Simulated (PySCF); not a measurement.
Intended: ClSr, charge +1, singlet, geometry from GFN2-xTB (such geometries of metal compounds can be far from the true shape) (all electrons, no relativity), SVWN5/3-21G (PySCF).

The PySCF input:
```python
from pyscf import gto, scf, dft

mol = gto.Mole()
mol.atom = '''
Sr   -0.00000000   -0.00000000
Cl    0.00000000    0.00000000    1.71696133
'''
mol.basis = '3-21g'
mol.charge = 1
mol.spin = 0
mol.verbose = 4
mol.build()

mf = dft.RKS(mol)
mf.xc = 'lda,vwn'
mf.kernel()
```

It wrote (shortened):

```
Traceback (most recent call last):
  File "input.py", line 12, in <module>
  File "site-packages/pyscf/gto/mole.py", line 2558, in build
  File "site-packages/pyscf/gto/mole.py", line 392, in format_atom
  File "site-packages/pyscf/gto/mole.py", line 4028, in from_zmatrix
ValueError: Zmatrix format error at L1 Cl    0.00000000    0.00000000    1.71696133
```

Problem. Find the mistake and give the fix.

Solution. The z coordinate of atom 1 was lost. The program stops before any SCF cycle: `ValueError: Zmatrix format error at L1 Cl    0.00000000    0.00000000    1.71696133`. Mend: give three coordinates.
```diff
 mol.atom = '''
-Sr   -0.00000000   -0.00000000
-Cl    0.00000000    0.00000000    1.71696133
+    Sr   -0.000000   -0.000000   -0.768114
+    Cl    0.000000    0.000000    1.716961
 '''
```
The mended run converges to -3571.29593 Eh.
